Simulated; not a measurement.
The chromium ion Cr4+, configuration [Ne] 3s1.5 3p6 3d2 4f0.5 (fractional occupations, a model configuration).

Method: Dirac Kohn-Sham, exchange-only B88, spin-unpolarised, spherical densities, point nucleus; open shells fill j = l - 1/2 first; computed with a radial shooting solver on a logarithmic mesh with Libxc functionals.

Energy parts (eV):
total: -28408.385
kinetic: 28768.105
electron-nucleus: -66536.829
Hartree: 10608.557
exchange: -1248.218

Orbitals (lengths in bohr, moments of r in powers of bohr; r(max) is where P^2 peaks):
orbital  occ.  eigenvalue (eV)       <r^4>   r(max)     <r^2>      <r>
1s1/2       2        -5952.123  0.00007589  0.04160  0.005431  0.06355
2s1/2       2        -737.9481     0.01802   0.2436    0.1014   0.2929
2p1/2       2        -637.4316     0.01374   0.1960   0.08190   0.2578
2p3/2       4        -628.7742     0.01426   0.1984   0.08359   0.2607
3s1/2     1.5        -138.4198       1.177   0.7645    0.8653   0.8684
3p1/2       2        -109.7981       1.491   0.7734    0.9472   0.9012
3p3/2       4        -108.6415       1.537   0.7796    0.9620   0.9083
3d3/2       2         -63.3959       2.817   0.7484     1.187   0.9871
3d5/2       0         -63.2605       2.839   0.7501     1.192   0.9893
4f5/2     0.5         -17.2710       335.0    3.232     14.83    3.629
4f7/2       0         -17.2701       335.1    3.232     14.84    3.630

The highest occupied level is 4f5/2 at -17.271 eV. The configuration is held as typed, so some empty levels lie below it. Summed over all electrons, <r^2> = 17.54 bohr^2, which gives a Langevin (diamagnetic) susceptibility term of -13.9 x 10^-6 cm^3/mol.

Time and hardware: the calculation behind this took 0.1 s (wall time) on one thread (processor not recorded).
